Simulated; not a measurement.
A set of 12 reactions (substitution), with CCSD(T)/CBS values in kJ/mol:

```json
{"reaction": "`CC(C)NB(F)Cl` + `[NH2][InH][Cl]` → `CC(C)[NH][InH][Cl]` + `NB(F)Cl`", "ΔE": "2.3"}
{"reaction": "`F[CH]([SiH3])[AlH][SiH3]` + H₂Te → `FC([SiH3])[TeH]` + `[AlH2][SiH3]`", "ΔE": "23.0"}
{"reaction": "`COC(=O)C(F)(F)C(F)(F)F` + `C#CO` → `C#COC(=O)OC` + `FC(F)C(F)(F)F`", "ΔE": "-17.5"}
{"reaction": "`FC[SiH2]Br` + `OC[SeH]` → `OC[Se]CF` + `[SiH3]Br`", "ΔE": "11.4"}
{"reaction": "`C/C=C(\\F)C=S` + `CCN` → `CCNC=S` + `C/C=C\\F`", "ΔE": "-37.2"}
{"reaction": "`C[SiH](C)[SiH2]Cl` + `[CH3][Nb](=[NH])([NH2])[F]` → `C[N]=[Nb]([CH3])([NH2])[F]` + `C[SiH2][SiH2]Cl`", "ΔE": "54.0"}
{"reaction": "`C=C[Si](F)(Cl)Cl` + `[SiH3]CS` → `C=CSC[SiH3]` + `F[SiH](Cl)Cl`", "ΔE": "44.0"}
{"reaction": "`CCNCC` + H₂Se → `CC[SeH]` + `CCN`", "ΔE": "-21.2"}
{"reaction": "`O[SiH2]OC(O)F` + `C[SeH]` → `C[Se]C(O)F` + `O[SiH2]O`", "ΔE": "18.7"}
{"reaction": "`CC1N=C1S` + NH₃ → `CC1N=C1N` + H₂S", "ΔE": "-4.5"}
{"reaction": "`FC([SiH3])SS` + H–F → `FC(F)[SiH3]` + `SS`", "ΔE": "44.9"}
{"reaction": "`CCNC` + `C=N` → `C=NCNC` + CH₄", "ΔE": "-8.1"}
```

Gas-phase electronic energies from the program, PBE0-D4/def2-TZVP geometries. CCSD(T)/CBS is the MP2 limit (def2-TZVPP, def2-QZVPP) plus CCSD(T) − MP2 in def2-TZVPP, frozen cores. This one scheme is used for every species. Double bonds are as drawn, so ΔE can hold a change between cis and trans. Functionals use def2-TZVPP. B3LYP here is the variant with VWN-RPA as its local correlation; programs differ in this. def2 core potentials past Kr. For Br, In, Nb, Se, Te outer-core shells are correlated without core-valence functions, which leaves a few kJ/mol of doubt a bond. Scalar relativity is left out up to krypton. Each species was taken in one conformer, which may not be the lowest.

Problem. Give the mean, mean absolute and largest difference (level minus CCSD(T)/CBS, kJ/mol) for: PBE-D4, r2SCAN-D4, ωB97X-V, B2PLYP, PBE, PBE0, B3LYP, CCSD/def2-TZVPP, CCSD(T)/def2-TZVPP, HF/def2-QZVPP, MP2/def2-QZVPP, SCS-MP2/def2-QZVPP, HF/CBS(def2), CCSD/CBS(def2). (Estimate.)

Solution. Computed: 
| level | mean | mean absolute | largest |
| --- | --- | --- | --- |
| PBE-D4 | -2.5 | 3.9 | -8.9 |
| r2SCAN-D4 | -1.4 | 4.6 | -11.5 |
| ωB97X-V | -1.3 | 5.7 | -17.6 |
| B2PLYP | -3.1 | 5.0 | -16.8 |
| PBE | -3.9 | 5.3 | -15.0 |
| PBE0 | -2.6 | 5.6 | -15.1 |
| B3LYP | -4.3 | 7.4 | -28.8 |
| CCSD/def2-TZVPP | -0.4 | 4.4 | -14.7 |
| CCSD(T)/def2-TZVPP | -0.2 | 2.6 | -8.1 |
| HF/def2-QZVPP | -4.3 | 14.5 | -46.7 |
| MP2/def2-QZVPP | -1.6 | 3.9 | 10.8 |
| SCS-MP2/def2-QZVPP | -2.4 | 2.8 | -8.2 |
| HF/CBS(def2) | -4.3 | 14.5 | -46.8 |
| CCSD/CBS(def2) | -0.2 | 2.5 | -6.6 |

The largest T1 diagnostic in the set is 0.020, for `[CH3][Nb](=[NH])([NH2])[F]` (customary mark 0.02).

CCSD(T)/CBS is a level of theory with its own doubt, and the functionals carry their triple-zeta basis error, so these figures describe this set and don't rank the functionals.

Wall-clock times of runs on species here (2 to 16 atoms): PBE-D4/def2-TZVPP single point (47 runs), 0.2 to 27 s each on 2 to 4 threads, plus one NVIDIA H100 GPU for 5 of the runs; r2SCAN-D4/def2-TZVPP single point (47 runs), 0.45 to 28 s each on 2 to 4 threads, plus one NVIDIA H100 GPU for 5 of the runs; wB97X-V/def2-TZVPP single point (47 runs), 0.4 to 19 s each on 2 to 4 threads, plus one NVIDIA H100 GPU for 5 of the runs; MP2/def2-QZVPP single point (35 runs), 3.2 to 47 s each on 2 to 4 threads, plus one NVIDIA H100 GPU for 5 of the runs; PBE0-D4/def2-TZVP relaxation (47 runs), 0.6 s to 4.8 min each on 2 to 4 threads, plus one NVIDIA H100 GPU for 5 of the runs; PBE0-D4/def2-TZVP vibrational analysis (33 runs), 1.2 s to 7.8 min each on 2 to 4 threads, plus one NVIDIA H100 GPU for 2 of the runs. They ran on various AMD EPYC, Arm Neoverse and Intel Xeon processors (where recorded). Some hosts and some GPUs were shared, so the times are rough. The program was a development build.
